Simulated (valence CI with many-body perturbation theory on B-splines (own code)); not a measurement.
Ra¹⁷⁺: calculated level list

Calculated by valence CI with perturbative core correlation (CI+MBPT): three valence electrons over a frozen Dirac-Fock core [Xe] 4f14, radial functions for each j: 7 s, 7 p, 8 d, 6 f, 4 g, 1 h, with the one-electron correlation potential Σ1 (screened to all orders), the two-electron term Σ2, the three-electron term Σ3, Breit, model QED; selected single and double excitations, second order for the rest, scaled by the run's own slope (own B-spline code, finite nucleus).

No measured levels were compared; by estimate terms of the open shell hold to 2 to 4 % of their energy, and close levels can change places. The list stops below the first excitations out of the core. Only levels of the ground parity were solved; by the run's estimate the other parity begins above the list, which can be wrong where configurations are misplaced.

Levels 1 to 19 of 19, with energies above the lowest level, (5d3/2^3) J=3/2. "Leading %" is the weight of the configuration and term that name the level; weights of strongly mixed levels are sums over their largest components and can fall short, so below about 35 % the name and the second component can differ from the true leading terms, or belong to a minority configuration. In the jj column 3d3/2^4 stands for four electrons in 3d with j = 3/2.

| No. | Configuration | Term | J | E (cm⁻¹) | Leading % | Leading jj | Second component | g |
| --- | --- | --- | --- | --- | --- | --- | --- | --- |
| 1 | 5d3 | 4F | 3/2 | 0.0 | 55 | 5d3/2^3 (95 %) | 33 % 5d3 2D | 0.659 |
| 2 | 5d3 | 4F | 5/2 | 45637 | 86 | 5d3/2^2 5d5/2 (97 %) | 12 % 5d3 2D | 1.051 |
| 3 | 5d3 | 4P | 3/2 | 55886 | 41 | 5d3/2^2 5d5/2 (96 %) | 30 % 5d3 2P | 1.234 |
| 4 | 5d3 | 4F | 7/2 | 60530 | 44 | 5d3/2^2 5d5/2 (91 %) | 43 % 5d3 2G | 1.074 |
| 5 | 5d3 | 2G | 9/2 | 62819 | 42 | 5d3/2^2 5d5/2 (97 %) | 41 % 5d3 2H | 1.065 |
| 6 | 5d3 | 4P | 1/2 | 63392 | 61 | 5d3/2^2 5d5/2 (99 %) | 38 % 5d3 2P | 1.898 |
| 7 | 5d3 | 4P | 5/2 | 93272 | 54 | 5d3/2^2 5d5/2 (82 %) | 28 % 5d3 2D | 1.360 |
| 8 | 5d3 | 4F | 7/2 | 106710 | 54 | 5d3/2 5d5/2^2 (95 %) | 42 % 5d3 2G | 1.086 |
| 9 | 5d3 | 4F | 9/2 | 112790 | 53 | 5d3/2 5d5/2^2 (94 %) | 43 % 5d3 2H | 1.141 |
| 10 | 5d3 | 4P | 3/2 | 119920 | 41 | 5d3/2 5d5/2^2 (98 %) | 40 % 5d3 2D | 1.143 |
| 11 | 5d3 | 2P | 1/2 | 123960 | 61 | 5d3/2 5d5/2^2 (99 %) | 38 % 5d3 4P | 1.436 |
| 12 | 5d3 | 2H | 11/2 | 128160 | 100 | 5d3/2 5d5/2^2 (100 %) |  | 1.090 |
| 13 | 5d3 | 2D | 5/2 | 129120 | 49 | 5d3/2 5d5/2^2 (82 %) | 22 % 5d3 4P | 1.201 |
| 14 | 5d3 | 2D | 5/2 | 138090 | 45 | 5d3/2 5d5/2^2 (95 %) | 40 % 5d3 2F | 1.108 |
| 15 | 5d3 | 2F | 7/2 | 141480 | 84 | 5d3/2 5d5/2^2 (96 %) | 15 % 5d3 2G | 1.106 |
| 16 | 5d3 | 2D | 3/2 | 166160 | 58 | 5d3/2 5d5/2^2 (76 %) | 33 % 5d3 2P | 1.010 |
| 17 | 5d3 | 2G | 9/2 | 172620 | 54 | 5d5/2^3 (96 %) | 30 % 5d3 4F | 1.144 |
| 18 | 5d3 | 2D | 3/2 | 195560 | 65 | 5d5/2^3 (77 %) | 25 % 5d3 2P | 1.013 |
| 19 | 5d3 | 2D | 5/2 | 210510 | 65 | 5d5/2^3 (92 %) | 22 % 5d3 2F | 1.161 |

The ionisation energy to 5d2 3F_2 of the next ion comes out as 383.05 eV (NIST: 382 ± 3 eV (theoretical)). All 19 levels together are meant to be complete up to 540310 cm⁻¹.

The calculation behind this took 56 s of wall time on one thread of Arm Neoverse V2. The host was shared with other jobs.
